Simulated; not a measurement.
Isoelectronic series with 41 electrons, each ion in its NIST ground configuration. Method: Dirac Kohn-Sham, PBE, spin-unpolarised, spherical densities, finite nucleus; open shells are shared between the two j in proportion to 2j + 1; Fermi nuclear charge, rms radius of each element as measured or else 0.836 A^(1/3) + 0.57 fm; computed with a radial shooting solver on a logarithmic mesh with Libxc functionals. Total energies (hartree) and mean radii <r> (bohr):

| ion | configuration | E (hartree) | 4d5/2 | 4d3/2 |
|---|---|---|---|---|
| Nb | [Kr] 4d4 5s1 | -3820.06212 | 2.230 | 2.195 |
| Tc2+ | [Kr] 4d5 | -4285.36079 | 1.625 | 1.609 |
| Rh4+ | [Kr] 4d5 | -4781.03039 | 1.311 | 1.301 |
| Ag6+ | [Kr] 4d5 | -5307.11690 | 1.123 | 1.114 |
| In8+ | [Kr] 4d5 | -5863.84186 | 0.9910 | 0.9831 |
| Sb10+ | [Kr] 4d5 | -6451.49205 | 0.8910 | 0.8837 |
| I12+ | [Kr] 4d5 | -7070.39642 | 0.8116 | 0.8047 |
| Cs14+ | [Kr] 4d5 | -7720.9242 | 0.7466 | 0.7400 |
| La16+ | [Kr] 4d5 | -8403.4775 | 0.6921 | 0.6856 |
| Pr18+ | [Kr] 4d5 | -9118.4964 | 0.6456 | 0.6392 |
| Pm20+ | [Kr] 4d5 | -9866.4464 | 0.6053 | 0.5990 |
| Eu22+ | [Kr] 4d5 | -10647.8221 | 0.5700 | 0.5637 |
| Tb24+ | [Kr] 4d5 | -11463.2509 | 0.5388 | 0.5325 |
| Ho26+ | [Kr] 4d5 | -12313.2096 | 0.5110 | 0.5047 |
| Tm28+ | [Kr] 4d5 | -13198.4417 | 0.4860 | 0.4796 |
| Lu30+ | [Kr] 4d5 | -14119.5258 | 0.4634 | 0.4570 |
| Ta32+ | [Kr] 4d5 | -15077.3633 | 0.4428 | 0.4364 |
| Re34+ | [Kr] 4d5 | -16072.6435 | 0.4241 | 0.4176 |
| Ir36+ | [Kr] 4d5 | -17106.2379 | 0.4069 | 0.4003 |
| Au38+ | [Kr] 4d5 | -18179.0881 | 0.3910 | 0.3844 |
| Tl40+ | [Kr] 4d5 | -19292.1949 | 0.3764 | 0.3697 |
| Bi42+ | [Kr] 4d5 | -20446.6426 | 0.3628 | 0.3560 |
| At44+ | [Kr] 4d5 | -21643.6839 | 0.3502 | 0.3433 |

Cost: 23 timed runs behind this took 0.1 to 2.8 s of wall time each (median 0.1 s), on one thread of Arm Neoverse V2. The hosts were shared with other jobs, which can slow a run.
